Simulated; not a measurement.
Reaction (substitution at a C–Zn bond): `[CH3][Zn][CH2]O` + `[CH3][SbH][SH]` → `C[S][SbH][CH3]` + `O[CH2][ZnH]`

Calculated with an electronic-structure code (gas phase, PBE0-D4/def2-TZVP geometries, no zero-point term in ΔE). CCSD(T)/CBS adds triple-zeta CCSD(T) − MP2 to the extrapolated MP2 energy (def2 sets, frozen cores). DFT in def2-TZVPP. B3LYP here is the variant with VWN-RPA as its local correlation; programs differ in this. Elements past krypton have def2 core potentials. For Sb outer-core shells are correlated without core-valence functions, which leaves a few kJ/mol of doubt a bond. Scalar relativity is left out up to krypton. One conformer a species, not always the lowest.

```json
{"level": "PBE-D4", "ΔE (kcal/mol)": "9.4", "difference from CCSD(T)/CBS": "-1.1"}
{"level": "r2SCAN-D4", "ΔE (kcal/mol)": "10.1", "difference from CCSD(T)/CBS": "-0.4"}
{"level": "PBE0-D4", "ΔE (kcal/mol)": "9.4", "difference from CCSD(T)/CBS": "-1.1"}
{"level": "B3LYP-D4", "ΔE (kcal/mol)": "9.2", "difference from CCSD(T)/CBS": "-1.3"}
{"level": "ωB97M-V", "ΔE (kcal/mol)": "10.1", "difference from CCSD(T)/CBS": "-0.4"}
{"level": "PBE", "ΔE (kcal/mol)": "10.3", "difference from CCSD(T)/CBS": "-0.2"}
{"level": "r2SCAN", "ΔE (kcal/mol)": "10.3", "difference from CCSD(T)/CBS": "-0.2"}
{"level": "PBE0", "ΔE (kcal/mol)": "10.1", "difference from CCSD(T)/CBS": "-0.4"}
{"level": "B3LYP", "ΔE (kcal/mol)": "10.5", "difference from CCSD(T)/CBS": "0.0"}
{"level": "MP2/def2-TZVPP", "ΔE (kcal/mol)": "11.1", "difference from CCSD(T)/CBS": "0.6"}
{"level": "SCS-MP2/def2-TZVPP", "ΔE (kcal/mol)": "10.3", "difference from CCSD(T)/CBS": "-0.2"}
{"level": "CCSD/def2-TZVPP", "ΔE (kcal/mol)": "10.6", "difference from CCSD(T)/CBS": "0.1"}
{"level": "CCSD(T)/def2-TZVPP", "ΔE (kcal/mol)": "10.6", "difference from CCSD(T)/CBS": "0.1"}
{"level": "HF/def2-QZVPP", "ΔE (kcal/mol)": "8.7", "difference from CCSD(T)/CBS": "-1.8"}
{"level": "MP2/def2-QZVPP", "ΔE (kcal/mol)": "11.1", "difference from CCSD(T)/CBS": "0.6"}
{"level": "SCS-MP2/def2-QZVPP", "ΔE (kcal/mol)": "10.3", "difference from CCSD(T)/CBS": "-0.2"}
{"level": "CCSD(T)/CBS", "ΔE (kcal/mol)": "10.5", "difference from CCSD(T)/CBS": "0"}
```

Largest T1 diagnostic among the species: 0.014.

In def2-TZVPP, CCSD(T) changes the Hartree–Fock value by +1.9 kcal/mol (the triples alone add −0.1 kcal/mol) and MP2 changes it by +2.4 kcal/mol. The D4 term adds −1.3 kcal/mol with B3LYP and −0.7 kcal/mol with PBE0; it sums over pairs of atoms, weighted by their polarisabilities, and B3LYP, whose exchange is more repulsive, gets the larger term.

CCSD(T)/CBS has its own doubt, a few kJ/mol and more with outer-core shells, so smaller differences from it don't rank the levels.

Wall times of runs on species here (7 to 11 atoms): PBE-D4/def2-TZVPP single point (4 runs), 2.2 to 2.9 s each on 2 to 4 threads; B3LYP-D4/def2-TZVPP single point (4 runs), 4.2 to 5.5 s each on 2 to 4 threads; B97M-V/def2-TZVPP single point (2 runs), 11 to 12 s each on 2 threads; wB97M-V/def2-TZVPP single point (4 runs), 9 to 15 s each on 2 to 4 threads; PBE0-D4/def2-TZVP relaxation (4 runs), 20 to 40 s each on 2 to 4 threads; CCSD(T)/def2-TZVPP single point (2 runs), 1.7 to 2.5 min each on 2 to 4 threads. They ran on AMD EPYC 7B13 or Arm Neoverse V1. The hosts were shared with other jobs. The program was a development build.
